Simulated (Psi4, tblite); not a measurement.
Approach curve of the dimer C2H6O ··· H6Si2 (SMILES COC and [SiH3][SiH3]). Monomers: optimised at B3LYP-D3(BJ) (def2-TZVP), held rigid. Orientation: lowest of the rigid-body minima from ten starts at GFN2-xTB. R is the distance of the centres of mass, along which the second monomer moves.

- GFN2-xTB (tblite)
- SAPT0/jun-cc-pVDZ, frozen core (Psi4)

Interaction energies in kcal/mol; the last columns give the difference from SAPT0:

```json
[
 {"R / Å": "2.81", "GFN2-xTB": "2.57", "SAPT0/jun-cc-pVDZ": "5.52", "GFN2-xTB − SAPT0/jun-cc-pVDZ": "-2.94"},
 {"R / Å": "3.03", "GFN2-xTB": "-1.47", "SAPT0/jun-cc-pVDZ": "0.50", "GFN2-xTB − SAPT0/jun-cc-pVDZ": "-1.97"},
 {"R / Å": "3.24", "GFN2-xTB": "-2.85", "SAPT0/jun-cc-pVDZ": "-1.71", "GFN2-xTB − SAPT0/jun-cc-pVDZ": "-1.14"},
 {"R / Å": "3.43", "GFN2-xTB": "-3.10", "SAPT0/jun-cc-pVDZ": "-2.47", "GFN2-xTB − SAPT0/jun-cc-pVDZ": "-0.62"},
 {"R / Å": "3.61", "GFN2-xTB": "-2.95", "SAPT0/jun-cc-pVDZ": "-2.61", "GFN2-xTB − SAPT0/jun-cc-pVDZ": "-0.34"},
 {"R / Å": "3.84", "GFN2-xTB": "-2.55", "SAPT0/jun-cc-pVDZ": "-2.38", "GFN2-xTB − SAPT0/jun-cc-pVDZ": "-0.17"},
 {"R / Å": "4.17", "GFN2-xTB": "-1.91", "SAPT0/jun-cc-pVDZ": "-1.81", "GFN2-xTB − SAPT0/jun-cc-pVDZ": "-0.11"},
 {"R / Å": "4.42", "GFN2-xTB": "-1.50", "SAPT0/jun-cc-pVDZ": "-1.39", "GFN2-xTB − SAPT0/jun-cc-pVDZ": "-0.11"},
 {"R / Å": "4.92", "GFN2-xTB": "-0.92", "SAPT0/jun-cc-pVDZ": "-0.80", "GFN2-xTB − SAPT0/jun-cc-pVDZ": "-0.12"},
 {"R / Å": "5.67", "GFN2-xTB": "-0.44", "SAPT0/jun-cc-pVDZ": "-0.35", "GFN2-xTB − SAPT0/jun-cc-pVDZ": "-0.09"},
 {"R / Å": "6.65", "GFN2-xTB": "-0.18", "SAPT0/jun-cc-pVDZ": "-0.14", "GFN2-xTB − SAPT0/jun-cc-pVDZ": "-0.04"},
 {"R / Å": "7.93", "GFN2-xTB": "-0.07", "SAPT0/jun-cc-pVDZ": "-0.05", "GFN2-xTB − SAPT0/jun-cc-pVDZ": "-0.02"}
]
```

GFN2-xTB is furthest from SAPT0/jun-cc-pVDZ at 2.81 (-2.94 kcal/mol, below); its mean absolute difference over the points is 0.64 kcal/mol.
